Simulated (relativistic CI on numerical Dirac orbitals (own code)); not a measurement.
**Level scheme of Rn LXIII**

Computed by Dirac-Coulomb-Breit CI, orbitals from a KLI potential per configuration, model QED (radiative potential, 1s self-energy scaled to tabulated hydrogen-like ionisation energies), unscaled Slater integrals (own radial code, finite nucleus).

Configuration list (outside the closed core [Ne]): 3s²3p⁶3d⁶, 3s²3p⁵3d⁷, 3s²3p⁴3d⁸, 3s3p⁶3d⁷, 3p⁶3d⁸, 3s3p⁵3d⁸, 3s²3p⁶3d⁵4s, 3s²3p⁶3d⁵4p, 3s²3p⁴3d⁷4s, 3s²3p⁶3d⁵4d, 3s²3p⁵3d⁶4s, 3s²3p⁶3d⁵4f, 3s²3p⁶3d⁴4s², 3s3p⁶3d⁶4s, 3p⁶3d⁷4s, 3s²3p⁶3d⁵5s. Levels of other configurations are missing.

The lowest level is 3s²3p⁶3d⁶ ³F4, with 42 % of that term; Hund's rules for 3s²3p⁶3d⁶ give ⁵D with J = 4, of which the calculation keeps J, while another term leads.

```csv
No.,Configuration,Term,J,E (eV),%,Landé g,jj configuration (%)
1,3s²3p⁶3d⁶,³F,4,0.000,42,1.212,3d5/2^2 (99)
2,3s²3p⁶3d⁶,³P,2,10.113,37,1.231,3d5/2^2 (99)
3,3s²3p⁶3d⁶,³P,0,34.158,57,,3d5/2^2 (97)
4,3s²3p⁶3d⁶,⁵D,3,135.325,56,1.307,3d3/2^3 3d5/2^3 (99)
5,3s²3p⁶3d⁶,⁵D,4,135.873,46,1.178,3d3/2^3 3d5/2^3 (99)
6,3s²3p⁶3d⁶,⁵D,1,141.523,42,1.226,3d3/2^3 3d5/2^3 (99)
7,3s²3p⁶3d⁶,³H,6,144.982,64,1.090,3d3/2^3 3d5/2^3 (100)
8,3s²3p⁶3d⁶,³G,5,145.336,62,1.121,3d3/2^3 3d5/2^3 (100)
9,3s²3p⁶3d⁶,³F,2,154.505,46,0.995,3d3/2^3 3d5/2^3 (99)
10,3s²3p⁶3d⁶,³D,3,156.413,34,1.064,3d3/2^3 3d5/2^3 (99)
11,3s²3p⁶3d⁶,³P,0,167.020,58,,3d3/2^3 3d5/2^3 (96)
12,3s²3p⁶3d⁶,¹G,4,173.847,48,1.045,3d3/2^3 3d5/2^3 (99)
13,3s²3p⁶3d⁶,³P,1,175.510,72,1.255,3d3/2^3 3d5/2^3 (99)
14,3s²3p⁶3d⁶,¹D,2,175.962,27,1.108,3d3/2^3 3d5/2^3 (97)
15,3s²3p⁶3d⁶,³F,3,176.514,58,1.050,3d3/2^3 3d5/2^3 (100)
16,3s²3p⁶3d⁶,⁵D,2,276.589,66,1.414,3d3/2^2 3d5/2^4 (99)
17,3s²3p⁶3d⁶,⁵D,0,279.808,67,,3d3/2^2 3d5/2^4 (99)
18,3s²3p⁶3d⁶,³H,4,283.095,42,1.097,3d3/2^2 3d5/2^4 (99)
19,3s²3p⁶3d⁶,⁵D,3,287.067,36,1.197,3d3/2^2 3d5/2^4 (98)
20,3s²3p⁶3d⁶,³H,5,288.259,62,1.080,3d3/2^2 3d5/2^4 (100)
21,3s²3p⁶3d⁶,¹I,6,291.700,64,1.044,3d3/2^2 3d5/2^4 (100)
22,3s²3p⁶3d⁶,³F,3,297.407,42,0.977,3d3/2^2 3d5/2^4 (99)
23,3s²3p⁶3d⁶,³D,1,299.369,51,0.971,3d3/2^2 3d5/2^4 (99)
24,3s²3p⁶3d⁶,¹G,4,301.355,48,1.032,3d3/2^2 3d5/2^4 (99)
25,3s²3p⁶3d⁶,³F,2,303.617,35,1.043,3d3/2^2 3d5/2^4 (99)
26,3s²3p⁶3d⁶,³F,2,318.308,64,0.890,3d3/2^2 3d5/2^4 (99)
27,3s²3p⁶3d⁶,³F,4,324.506,62,1.147,3d3/2^2 3d5/2^4 (99)
28,3s²3p⁶3d⁶,¹D,2,345.473,74,1.028,3d3/2^2 3d5/2^4 (98)
29,3s²3p⁶3d⁶,¹S,0,368.218,78,,3d3/2^2 3d5/2^4 (98)
30,3s²3p⁶3d⁶,³P,1,425.751,57,1.486,3d3/2 3d5/2^5 (100)
31,3s²3p⁶3d⁶,¹G,4,440.040,34,1.024,3d3/2 3d5/2^5 (99)
32,3s²3p⁶3d⁶,³P,2,447.802,28,1.160,3d3/2 3d5/2^5 (99)
33,3s²3p⁶3d⁶,³F,3,450.780,36,1.057,3d3/2 3d5/2^5 (99)
34,3s²3p⁵3d⁷,⁵G°,6,531.362,59,1.242,3p3/2^3 3d5/2^3 (98)
35,3s²3p⁵3d⁷,³G°,5,544.420,46,1.216,3p3/2^3 3d5/2^3 (99)
36,3s²3p⁵3d⁷,³P°,0,545.116,59,,3p3/2^3 3d5/2^3 (99)
37,3s²3p⁵3d⁷,³D°,3,546.572,52,1.232,3p3/2^3 3d5/2^3 (99)
38,3s²3p⁵3d⁷,³P°,2,563.618,34,1.245,3p3/2^3 3d5/2^3 (98)
39,3s²3p⁵3d⁷,³F°,4,564.093,55,1.253,3p3/2^3 3d5/2^3 (97)
40,3s²3p⁵3d⁷,³P°,2,579.535,35,1.214,3p3/2^3 3d5/2^3 (99)
41,3s²3p⁶3d⁶,³P,0,582.675,62,,3d5/2^6 (99)
42,3s²3p⁵3d⁷,³F°,4,587.097,41,1.202,3p3/2^3 3d5/2^3 (98)
43,3s²3p⁵3d⁷,³D°,3,588.021,50,1.205,3p3/2^3 3d5/2^3 (98)
44,3s²3p⁵3d⁷,³D°,3,602.456,40,1.263,3p3/2^3 3d5/2^3 (97)
45,3s²3p⁵3d⁷,¹P°,1,603.771,29,1.191,3p3/2^3 3d5/2^3 (98)
46,3s²3p⁵3d⁷,³P°,1,618.551,34,1.168,3p3/2^3 3d5/2^3 (95)
47,3s²3p⁵3d⁷,⁵G°,5,674.959,61,1.229,3p3/2^3 3d3/2^3 3d5/2^4 (99)
48,3s²3p⁵3d⁷,³H°,6,680.935,40,1.165,3p3/2^3 3d3/2^3 3d5/2^4 (98)
49,3s²3p⁵3d⁷,⁵F°,4,686.703,30,1.228,3p3/2^3 3d3/2^3 3d5/2^4 (99)
50,3s²3p⁵3d⁷,⁵D°,3,692.083,20,1.147,3p3/2^3 3d3/2^3 3d5/2^4 (99)
51,3s²3p⁵3d⁷,³D°,2,692.144,39,1.272,3p3/2^3 3d3/2^3 3d5/2^4 (99)
52,3s²3p⁵3d⁷,⁵D°,4,695.882,42,1.247,3p3/2^3 3d3/2^3 3d5/2^4 (99)
53,3s²3p⁵3d⁷,³P°,1,696.675,57,1.526,3p3/2^3 3d3/2^3 3d5/2^4 (99)
54,3s²3p⁵3d⁷,³I°,7,698.441,100,1.126,3p3/2^3 3d3/2^3 3d5/2^4 (100)
55,3s²3p⁵3d⁷,⁵S°,2,702.732,25,1.277,3p3/2^3 3d3/2^3 3d5/2^4 (99)
56,3s²3p⁵3d⁷,³F°,4,706.526,31,1.167,3p3/2^3 3d3/2^3 3d5/2^4 (98)
57,3s²3p⁵3d⁷,³H°,5,707.412,43,1.123,3p3/2^3 3d3/2^3 3d5/2^4 (99)
58,3s²3p⁵3d⁷,⁵D°,3,710.401,23,1.343,3p3/2^3 3d3/2^3 3d5/2^4 (98)
59,3s²3p⁵3d⁷,³D°,3,711.500,37,1.106,3p3/2^3 3d3/2^3 3d5/2^4 (98)
60,3s²3p⁵3d⁷,³G°,5,713.203,48,1.099,3p3/2^3 3d3/2^3 3d5/2^4 (99)
61,3s²3p⁵3d⁷,¹G°,4,714.518,45,1.069,3p3/2^3 3d3/2^3 3d5/2^4 (98)
62,3s²3p⁵3d⁷,³H°,6,717.213,63,1.100,3p3/2^3 3d3/2^3 3d5/2^4 (99)
63,3s²3p⁵3d⁷,³F°,2,722.069,39,0.980,3p3/2^3 3d3/2^3 3d5/2^4 (98)
64,3s²3p⁵3d⁷,³D°,1,723.827,52,0.743,3p3/2^3 3d3/2^3 3d5/2^4 (97)
65,3s²3p⁵3d⁷,³D°,2,733.713,46,1.079,3p3/2^3 3d3/2^3 3d5/2^4 (98)
66,3s²3p⁵3d⁷,³P°,0,735.307,53,,3p3/2^3 3d3/2^3 3d5/2^4 (96)
67,3s²3p⁵3d⁷,³G°,3,738.051,28,1.101,3p3/2^3 3d3/2^3 3d5/2^4 (97)
68,3s²3p⁵3d⁷,⁵D°,2,738.865,26,1.325,3p3/2^3 3d3/2^3 3d5/2^4 (97)
69,3s²3p⁵3d⁷,³F°,3,742.156,36,1.145,3p3/2^3 3d3/2^3 3d5/2^4 (97)
70,3s²3p⁵3d⁷,³G°,5,745.106,44,1.091,3p3/2^3 3d3/2^3 3d5/2^4 (98)
```

Energies count from the lowest computed level; ° marks odd parity. Filled j subshells are mostly left out of the jj labels.

The mean weight of the leading LS term, summed over parents, in these 70 levels is 47 %, and that of the leading jj configuration (from the same eigenvectors) 99 %, so jj coupling describes them better and the LS labels are nominal.

At this charge energies of transitions that change n are usually good to better than 1 %, and those within a shell (Δn = 0) to a few per cent.

LS names give the leading component of a level, which can be under half, so a name can repeat, a term be missing and a line seem to break the LS rules.

The calculation behind this took 1.8 s of wall time on one thread (processor not recorded).
